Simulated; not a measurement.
Effect of the nuclear size on the mendelevium ion Md+, [Rn] 5f13 7s1. Method: Dirac Kohn-Sham, exchange-only LDA, spin-unpolarised, spherical densities, finite nucleus; open shells are shared between the two j in proportion to 2j + 1; Fermi nuclear charge, rms radius 5.89 fm; computed with a radial shooting solver on a logarithmic mesh with Libxc functionals. The rms radius is varied about that value; shifts are against it.

rms radius (fm)  total energy shift (eV)  density at nucleus (e/bohr^3)  1s1/2 shift (meV)  2s1/2 shift (meV)  5p1/2 shift (meV)  6s1/2 shift (meV)  6p1/2 shift (meV)  7s1/2 shift (meV)  7p1/2 (empty) shift (meV)
4.9906                              -252                      1.487e+07             -94400             -17600              -32.8              -63.0              -3.40              -4.96                      0.709
5.6034                             -81.9                       1.37e+07             -30700              -5730              -10.7              -20.5              -1.11              -1.62                      0.230
5.8921                                 0                      1.322e+07              0.000              0.000              0.000              0.000              0.000              0.000                      0.000
6.4695                               167                      1.237e+07              62800              11700               22.0               41.9               2.29               3.30                     -0.469
7.1059                               357                      1.157e+07             134000              24900               47.1               89.2               4.90               7.03                     -0.999

Slopes of the eigenvalues against <r^2> in GHz/fm^2, as finite differences over the two radii next to the reference (eigenvalue slopes, not the field-shift constants of lines): 1s1/2 2160000, 2s1/2 403000, 5p1/2 757, 6s1/2 1440, 6p1/2 78.6, 7s1/2 114, 7p1/2 (empty) -16.2.

Timing: 5 timed runs behind this took 0.24 s of wall time each, on one thread (processor not recorded).
